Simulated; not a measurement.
CH6GeOSi can be A, `[CH3][Ge][O][SiH3]`, or B, `O[CH]1[SiH2][GeH2]1`.

Computed with an electronic-structure code on PBE0-D4/def2-TZVP structures; ΔE is electronic, products minus reactants. CBS: MP2 limit from def2 TZ/QZ plus the TZ coupled-cluster correction, frozen cores. DFT in def2-TZVPP. B3LYP here is the variant with VWN-RPA as its local correlation; programs differ in this. For Ge outer-core shells are correlated without core-valence functions, which leaves a few kJ/mol of doubt a bond. Scalar relativity is left out up to krypton. One conformer a species, not always the lowest.

A:

```xyz
10

C     0.4032    2.1748   -0.5114
Ge   -0.3928    1.0436    0.9089
O    -0.0651   -0.5075    0.0577
Si   -0.3451   -2.0847    0.4060
H     1.4531    1.8930   -0.6423
H     0.3404    3.2406   -0.2848
H    -0.1070    1.9721   -1.4584
H     0.9440   -2.8241    0.4280
H    -1.0069   -2.2323    1.7334
H    -1.2239   -2.6755   -0.6370
```

B:

```xyz
10

O     1.013    1.415    0.835
C    -0.071    0.578    0.543
Si   -0.605    0.344   -1.255
Ge    0.096   -1.396    0.092
H     1.388    1.144    1.678
H    -0.933    0.706    1.208
H     0.389    0.788   -2.259
H    -2.004    0.666   -1.629
H    -0.797   -2.338    0.903
H     1.523   -1.907   -0.117
```

Problem. Which isomer does CCSD(T)/CBS put lower? Give the gap. (Best estimate.)

Solution. Computed: A, by 73.0 kcal/mol.

Problem. Give E(B) − E(A) in kcal/mol with B2PLYP, MP2/def2-TZVPP, ωB97M-V, B3LYP-D4, PBE0-D4, CCSD/def2-TZVPP, HF/def2-TZVPP. (An estimate is asked.)

Solution. The calculation gave: B2PLYP 76.2, MP2/def2-TZVPP 73.1, ωB97M-V 74.2, B3LYP-D4 76.3, PBE0-D4 66.2, CCSD/def2-TZVPP 73.9, HF/def2-TZVPP 84.9. None reverses the order clearly.

Largest T1 diagnostic: 0.013.

In def2-TZVPP, CCSD(T) changes the Hartree–Fock value by −12.8 kcal/mol (the triples alone add −1.9 kcal/mol) and MP2 changes it by −11.7 kcal/mol. From PBE to PBE0 (25 % exact exchange), in def2-TZVPP and without D4, E(B) − E(A) moves by +1.1 kcal/mol.

Wall times of runs on species here (10 atoms): PBE0-D4/def2-TZVPP single point (2 runs), 3.3 to 6.5 s each on 2 to 4 threads; B3LYP-D4/def2-TZVPP single point (2 runs), 4.9 to 10 s each on 2 to 4 threads; B97M-V/def2-TZVPP single point, 12 s on 2 threads; PBE0-D4/def2-TZVP relaxation (2 runs), 30 to 70 s each on 2 to 4 threads; CCSD(T)/def2-TZVPP single point (2 runs), 5.5 s to 2.4 min each on 2 to 4 threads, plus one NVIDIA H100 GPU for one of the runs; PBE0-D4/def2-TZVP vibrational analysis, 7.9 min on 2 threads. The processor was Arm Neoverse V1 (where recorded). Some hosts and some GPUs were shared, and the program was a development build.
